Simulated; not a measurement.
Gas-phase electronic energies from the program, PBE0-D4/def2-TZVP geometries. CCSD(T)/CBS is the MP2 limit (def2-TZVPP, def2-QZVPP) plus CCSD(T) − MP2 in def2-TZVPP, frozen cores. This one scheme is used for every species. Functionals use def2-TZVPP. B3LYP here is the variant with VWN-RPA as its local correlation; programs differ in this. Each species was taken in one conformer, which may not be the lowest.

Reaction (substitution at a C–C bond): `C=C(C)CC(C)(C)C` + `O[Si]Cl` → `CC(C)(C)O[Si]Cl` + `C=C(C)C`

```tsv
level	ΔE (kJ/mol)	difference from CCSD(T)/CBS
revPBE-D4	14.7	-6.6
r2SCANh-D4	11.8	-9.5
PBE0	12.0	-9.3
B3LYP	0.4	-20.9
r2SCANh	10.2	-11.1
CAM-B3LYP	3.3	-18.0
RPA@PBE/def2-TZVPP	18.9	-2.4
CCSD(T)/def2-SVP	9.1	-12.2
CCSD/def2-TZVPP	19.4	-1.9
CCSD(T)/def2-TZVPP	20.8	-0.5
CCSD(T)/CBS	21.3	0
```

Largest T1 diagnostic among the species: 0.014.

The D4 term adds +4.4 kJ/mol with B3LYP and +2.9 kJ/mol with PBE0; it sums over pairs of atoms, weighted by their polarisabilities, and B3LYP, whose exchange is more repulsive, gets the larger term. At CCSD(T), def2-SVP lies −12.2 kJ/mol from the extrapolated value and def2-TZVPP −0.5 kJ/mol.

CCSD(T)/CBS has its own doubt, a few kJ/mol and more with outer-core shells, so smaller differences from it don't rank the levels.

Wall-clock times of runs on species here: PBE0-D4/def2-TZVP vibrational analysis (3 runs), 26 s to 2.6 min each. They ran on 2 to 4 threads of AMD EPYC 7R13 or Arm Neoverse V1 (where recorded), plus one NVIDIA H100 GPU for one of the runs. Some shared hosts and GPUs; development build.
